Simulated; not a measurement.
H6O2SSi2 (`O[SiH2]O[SiH2]S`). Total charge 0; spin multiplicity 1.

```tsv
atom	x (Å)	y (Å)	z (Å)
O1	-2.095	-0.277	-0.055
Si2	-1.062	0.094	-1.268
O3	0.361	0.679	-0.693
Si4	1.522	0.273	0.376
S5	0.757	-0.924	1.980
H6	-1.788	-0.929	0.581
H7	-0.752	-1.102	-2.093
H8	-1.710	1.159	-2.057
H9	2.106	1.521	0.913
H10	2.545	-0.589	-0.259
H11	0.116	0.097	2.574
```

Question: List the harmonic frequencies (cm⁻¹, unscaled) at PBE0-D4/def2-TZVP. (Estimate.)

Answer: The calculation gave: 48, 63, 81, 189, 247, 327, 411, 496, 519, 622, 669, 740, 761, 795, 862, 878, 927, 943, 970, 985, 1096, 2220, 2248, 2261, 2280, 2706, 3873.

Question: Is this a minimum?

Answer: Yes, all 27 modes are real.

Question: Give the ideal-gas thermochemistry at 298.15 K and 1 bar (rigid rotor, harmonic oscillator; point group C1, symmetry number 1).

Answer: Zero-point energy 168.8 kJ/mol; H(298) − E = 193.1 kJ/mol; entropy 382.9 J/(mol·K), of which translation 169.2, rotation 118.0, vibration 95.7; G(298) − E = 78.9 kJ/mol. Modes under 100 cm⁻¹ are hindered rotations or soft bends, so the harmonic entropy is rough.

Wall-clock times of runs on this molecule (11 atoms): PBE0-D4/def2-TZVP relaxation, 44 s; PBE0-D4/def2-TZVP vibrational analysis, 5.7 min. They ran on 4 threads of Intel Xeon Platinum 8375C (where recorded). Some hosts were shared with other jobs. The program was a development build.
